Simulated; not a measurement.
Task: Coherent X-ray form factor from a spherical all-electron density. Method: scalar-relativistic Kohn-Sham, PBE, spin-polarised, spherical densities, finite nucleus; Fermi nuclear charge, rms radius of each element as measured or else 0.836 A^(1/3) + 0.57 fm; computed with a radial shooting solver on a logarithmic mesh with Libxc functionals.

sin(theta)/lambda (1/angstrom)  f0 (electrons)
0.05                                   106.530
0.1                                    102.720
0.15                                    97.756
0.2                                     92.527
0.25                                    87.439
0.3                                     82.617
0.4                                     73.854
0.5                                     66.281
0.6                                     59.852
0.8                                     49.866
1                                       42.671
1.25                                    36.144
1.5                                     31.153
2                                       23.313

The species is in the configuration that NIST lists as its ground one. Which atom or ion scatters so?

Result: Neutral hassium, [Rn] 5f14 6d6 7s2. Extrapolating in s^2 from the first two rows gives f0(0) = 107.8, near the electron count 108; among species with that count, the fall with angle is slower the higher Z, and the table is that of Z = 108; from so few rows the species is fixed only to a neighbour or two.

Run time: the calculation behind this took 5.6 s (wall time) on one thread (processor not recorded).
